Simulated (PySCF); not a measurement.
Species: C2H3ClNSi (doublet state).
SMILES with atom numbers: `[N:1]#[C:2][SiH:3][CH2:4][Cl:5]` (hydrogens: H6 on Si3; H7, H8 on C4)

Cartesian coordinates in Å at the GFN2-xTB level; atoms count from 1:
```
atom  x, y, z in Å
N1     3.0710   -0.5474   -0.0376
C2     2.0239   -0.0663   -0.0887
Si3    0.3911    0.7174   -0.3665
C4    -1.0406   -0.4598    0.0709
Cl5   -2.5806    0.3593   -0.3548
H6     0.2482    2.0866    0.0890
H7    -1.0156   -1.4014   -0.4739
H8    -1.0885   -0.6791    1.1372
```

The hyperfine couplings belong to this conformer and change with its torsions.

Computed, not measured: UKS B3LYP, pcH-1 on C Cl H N Si, non-relativistic, mean-field spin-orbit, GIAO (PySCF 2.14.0). One conformer (not necessarily the lowest) at the GFN2-xTB geometry, without solvent, vibrations or thermal averaging. A GFN2-xTB geometry isn't a minimum of the functional, and hyperfine couplings can be far from their values at a DFT geometry, by a factor of two or more for some ions and for spin on atoms past the first row. The SCF solution wasn't tested for stability.

What is the g tensor, term by term?

```
                    Δg (ppm)     1     2     3
relativistic mass correction  -147  -147  -147
            gauge correction    33    23    47
   orbital Zeeman/spin–orbit  -519   184  1740
                       total  -633    59  1639
```

So g = 2.00169, 2.00238, 2.00396 and g_iso = 2.00267; the tensor is rhombic: the two nearest values differ by 30 % of g3 − g1. 

At 9.372 GHz, how far is the centre of the isotropic spectrum from where a free electron (g = 2.002319) resonates?

B = hν/(g μB) with μB/h = 13.99624 MHz/mT gives 334.42 mT for the free electron and 334.36 mT at g_iso, 0.06 mT lower.

What are the electron Larmor frequencies g μB B/h along the three axes at 340 mT?

9.5255, 9.5288, 9.5363 GHz for g1, g2 and g3, a range of 10.8 MHz.

What effective moment and Curie constant follow for a powder?

With the mean of g² = 4.0107 and S(S+1) = 0.75: μ_eff = √(⟨g²⟩S(S+1)) = 1.734 μB and χT = 0.12505·⟨g²⟩·S(S+1) = 0.376 cm³ K/mol (cgs; spin-Hamiltonian part alone).

In a frozen sample, at which fields do the three g values resonate at 9.5, 34, 94 and 263 GHz (hyperfine left aside), and which band first spreads them over more than twice a line width of 0.3 mT?

```tsv
band	GHz	B(g3) mT	B(g2) mT	B(g1) mT	spread mT
X	9.5	338.71	338.97	339.09	0.38
Q	34.0	1212.21	1213.17	1213.59	1.38
W	94.0	3351.41	3354.05	3355.21	3.80
J	263.0	9376.82	9384.22	9387.46	10.64
```

The spread grows in proportion to the frequency. Q band is the first where it exceeds 0.6 mT.

The Mulliken spin populations are largest on Si3 (+0.94), N1 (+0.15) and C2 (-0.08). The angles at Si3 add up to 344.1°, so it is pyramidal.

The HOMO–LUMO gaps are 5.21 eV among the α and 4.95 eV among the β orbitals.

On Intel Xeon at 2.50 GHz, one thread (shared host), this took 60 s (with the writing of density and orbital grids) and 0.65 GiB of memory at its peak.
